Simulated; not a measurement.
All-electron atom: Nd IV in [Kr] 4d10 4f3 5s2 5p5 5f1 (not the ground configuration).

All-electron calculation, scalar-relativistic Kohn-Sham, exchange-only LDA, spin-unpolarised, spherical densities, point nucleus. Program: a radial shooting solver on a logarithmic mesh with Libxc functionals.

Energy parts (eV):
| part | energy |
|---|---|
| total | -261458.96 |
| kinetic | 278352.94 |
| electron-nucleus | -633378.16 |
| Hartree | 99228.46 |
| exchange | -5662.21 |

Orbitals (lengths in bohr, moments of r in powers of bohr; <r^-3> diverges for s and p1/2):
orbital,occ.,eigenvalue (eV),<r^-3>,<1/r>
1s,2,-43395.86,-,66.00
2s,2,-7050.580,-,15.25
2p,6,-6309.498,9008,14.38
3s,2,-1558.348,-,5.554
3p,6,-1324.633,1833,5.251
3d,10,-999.5591,250.3,4.985
4s,2,-338.7780,-,2.333
4p,6,-262.0347,403.0,2.150
4d,10,-152.8559,45.53,1.883
4f,3,-36.5592,5.669,1.357
5s,2,-72.6320,-,0.9367
5p,5,-52.7274,64.11,0.8123
5d,0,-27.6484,4.729,0.5934
5f,1,-11.0545,0.2874,0.2933
6s,0,-23.6519,-,0.4054

The highest occupied level is 5f at -11.054 eV. The configuration is held as typed, so some empty levels lie below it. Summed over all electrons, <r^2> = 54.60 bohr^2, which gives a Langevin (diamagnetic) susceptibility term of -43.2 x 10^-6 cm^3/mol. The density falls to 0.001 e/bohr^3 at r = 4.50 bohr.

Time and hardware: the run behind this needed 0.19 s of wall time on one thread (processor not recorded).
